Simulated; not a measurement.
Values are calculated unless marked as measured or tabulated.
Polarisability of the francium ion Fr+, [Rn], at imaginary frequency. Code: a radial shooting solver on a logarithmic mesh with Libxc functionals. Model: scalar-relativistic Kohn-Sham, LB94 model potential, spin-unpolarised, spherical densities, finite nucleus; Fermi nuclear charge, rms radius 5.6951 fm. Response by self-consistent Sternheimer equations with the Hartree and adiabatic LDA kernel, the relativistic mass of each level held fixed and spin-orbit coupling left out.

w (hartree)  alpha1(iw) (bohr^3)  alpha2(iw) (bohr^5)
0.00266                    19.90                118.2
0.0143                     19.88                118.2
0.0360                     19.83                117.9
0.0697                     19.64                117.1
0.118                      19.18                115.1
0.186                      18.23                110.7
0.280                      16.54                102.6
0.413                      13.96                89.27
0.605                      10.71                70.78
0.892                      7.363                49.67
1.35                       4.552                30.18
2.12                       2.545                15.56
3.59                       1.242                6.582
6.94                      0.4638                2.082
17.5                      0.1074               0.3719

Static values: alpha1 = 19.90 bohr^3 (2.948 angstrom^3; uncoupled 33.94), alpha2 = 118.2 bohr^5, alpha3 = 1447 bohr^7. C6 = 203.5, C8 = 6357, triple-dipole C9 = 2887 atomic units. One-pole (London) frequency 4 C6 / (3 alpha1^2) = 0.686 hartree, against 0.835 for minus the highest occupied eigenvalue.

Time and hardware: the run behind this took 1 s of wall time on one thread (processor not recorded).
